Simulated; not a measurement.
The multiplicity was assumed; other spin states weren't computed.

## C12H30CoN8 (charge +3) with the pieces (SMILES) C1CNCN2CNCCNCN(CN1)CNCCNC2 (charge 3, multiplicity 1)

All values below come from PBE-D3(BJ)/def2-SVP.

```
Property                                                  Value
--------------------------------------  -----------------------
HOMO                                                  -16.27 eV
LUMO                                                  -13.87 eV
HOMO–LUMO gap                                           2.39 eV
vertical ionisation energy (Delta-SCF)                 18.44 eV
vertical electron affinity (Delta-SCF)                 11.36 eV
charge on the central atom (Mulliken)                    0.23 e
total energy                                       -62399.00 eV
cost                                    roughly 50 core-minutes
```

Bonds (Å): Co1–N4 2.025, Co1–N7 2.025, Co1–N11 2.025, Co1–N14 2.025, Co1–N17 2.025, Co1–N20 2.025, N2–C3 1.427, N2–C15 1.427, N2–C21 1.427, C3–N4 1.536, C3–H22 1.107, C3–H23 1.108, N4–C5 1.496, N4–H24 1.033, C5–C6 1.512, C5–H25 1.111, C5–H26 1.111, C6–N7 1.496, C6–H27 1.111, C6–H28 1.111, N7–C8 1.536, N7–H29 1.033, C8–N9 1.427, C8–H30 1.107, C8–H31 1.108, N9–C10 1.427, N9–C16 1.427, C10–N11 1.536, C10–H32 1.107, C10–H33 1.108, N11–C12 1.496, N11–H34 1.033, C12–C13 1.512, C12–H35 1.111, C12–H36 1.111, C13–N14 1.496, C13–H37 1.111, C13–H38 1.111, N14–C15 1.536, N14–H39 1.033, C15–H40 1.108, C15–H41 1.107, C16–N17 1.536, C16–H42 1.107, C16–H43 1.108, N17–C18 1.496, N17–H44 1.033, C18–C19 1.512, C18–H45 1.111, C18–H46 1.111, C19–N20 1.496, C19–H47 1.111, C19–H48 1.111, N20–C21 1.536, N20–H49 1.033, C21–H50 1.108, C21–H51 1.107. Bond angles (°): N4–Co1–N7 85.6, N4–Co1–N11 174.9, N4–Co1–N14 90.9, N4–Co1–N17 92.9, N4–Co1–N20 90.9, N7–Co1–N11 90.9, N7–Co1–N14 92.9, N7–Co1–N17 90.9, N7–Co1–N20 174.8, N11–Co1–N14 85.6, N11–Co1–N17 90.8, N11–Co1–N20 92.9, N14–Co1–N17 174.8, N14–Co1–N20 90.8, N17–Co1–N20 85.6, C3–N2–C15 115.9, C3–N2–C21 115.9, C15–N2–C21 115.9, N2–C3–N4 111.8, N2–C3–H22 110.0, N2–C3–H23 110.3, N4–C3–H22 108.5, N4–C3–H23 108.1, H22–C3–H23 108.0, Co1–N4–C3 114.5, Co1–N4–C5 107.6, Co1–N4–H24 107.9, C3–N4–C5 113.3, C3–N4–H24 106.5, C5–N4–H24 106.6, N4–C5–C6 107.9, N4–C5–H25 108.5, N4–C5–H26 111.1, C6–C5–H25 111.2, C6–C5–H26 111.7, H25–C5–H26 106.4, C5–C6–N7 107.9, C5–C6–H27 111.7, C5–C6–H28 111.2, N7–C6–H27 111.1, N7–C6–H28 108.5, H27–C6–H28 106.4, Co1–N7–C6 107.6, Co1–N7–C8 114.5, Co1–N7–H29 107.9, C6–N7–C8 113.3, C6–N7–H29 106.6, C8–N7–H29 106.5, N7–C8–N9 111.8, N7–C8–H30 108.5, N7–C8–H31 108.1, N9–C8–H30 110.0, N9–C8–H31 110.3, H30–C8–H31 108.0, C8–N9–C10 115.9, C8–N9–C16 115.9, C10–N9–C16 115.9, N9–C10–N11 111.8, N9–C10–H32 110.0, N9–C10–H33 110.3, N11–C10–H32 108.5, N11–C10–H33 108.1, H32–C10–H33 108.0, Co1–N11–C10 114.5, Co1–N11–C12 107.5, Co1–N11–H34 108.0, C10–N11–C12 113.4, C10–N11–H34 106.5, C12–N11–H34 106.6, N11–C12–C13 107.9, N11–C12–H35 111.1, N11–C12–H36 108.5, C13–C12–H35 111.7, C13–C12–H36 111.2, H35–C12–H36 106.4, C12–C13–N14 107.9, C12–C13–H37 111.2, C12–C13–H38 111.7, N14–C13–H37 108.5, N14–C13–H38 111.1, H37–C13–H38 106.4, Co1–N14–C13 107.6, Co1–N14–C15 114.5, Co1–N14–H39 107.9, C13–N14–C15 113.3, C13–N14–H39 106.6, C15–N14–H39 106.5, N2–C15–N14 111.8, N2–C15–H40 110.3, N2–C15–H41 110.0, N14–C15–H40 108.1, N14–C15–H41 108.5, H40–C15–H41 108.0, N9–C16–N17 111.8, N9–C16–H42 110.0, N9–C16–H43 110.3, N17–C16–H42 108.5, N17–C16–H43 108.1, H42–C16–H43 108.0, Co1–N17–C16 114.5, Co1–N17–C18 107.5, Co1–N17–H44 108.0, C16–N17–C18 113.4, C16–N17–H44 106.5, C18–N17–H44 106.6, N17–C18–C19 107.9, N17–C18–H45 111.1, N17–C18–H46 108.5, C19–C18–H45 111.7, C19–C18–H46 111.2, H45–C18–H46 106.4, C18–C19–N20 107.9, C18–C19–H47 111.7, C18–C19–H48 111.2, N20–C19–H47 111.1, N20–C19–H48 108.5, H47–C19–H48 106.4, Co1–N20–C19 107.6, Co1–N20–C21 114.5, Co1–N20–H49 107.9, C19–N20–C21 113.4, C19–N20–H49 106.6, C21–N20–H49 106.5, N2–C21–N20 111.8, N2–C21–H50 110.3, N2–C21–H51 110.0, N20–C21–H50 108.1, N20–C21–H51 108.5, H50–C21–H51 108.0.
Charge +3, spin multiplicity 1.
